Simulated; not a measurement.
Trial structure: [WCl6]+, multiplicity 2.

```xyz
7

W      0.0074    -0.0121    -0.0353
Cl     2.0286     0.8599    -0.6486
Cl     0.6509     0.1021     2.1935
Cl    -0.6772    -0.1081    -2.1883
Cl    -2.0059    -0.8293     0.6729
Cl    -0.8745     2.1180     0.1648
Cl     0.8707    -2.1304    -0.1591
```
Charge +1, spin multiplicity 2.

The numbers are results of PBE/def2-SVP with def2 ECPs, unrestricted, not measurements.

After 15 energy evaluations the energy has fallen by 32.91 kJ/mol and the intended bonds are there, in a shape that is six-coordinate with largest angles of 175° and 158°, with a short Cl···Cl contact of 2.67 Å. The end point (C2v): minimum.

Final distances W1–Cl2 2.284 Å, W1–Cl3 2.471 Å, W1–Cl4 2.243 Å, W1–Cl5 2.284 Å, W1–Cl6 2.471 Å, W1–Cl7 2.243 Å; angles at W1 65, 88, 88, 88, 88, 92, 92, 92, 92, 93, 93, 109, 158, 158, 175°.

No other multiplicity that converged ends lower. At the end point <S²> = 0.75. Spin–orbit coupling is left out, which matters for heavy atoms. Bonds are judged by distance (1.2 times the sum of covalent radii, 1.32 for bridging hydrogen, 1.5 where pieces are held stiffly; atoms across a flat four-ring of two O, N, S or halogen bridges, and doubly bridged s-block atoms, are not joined).
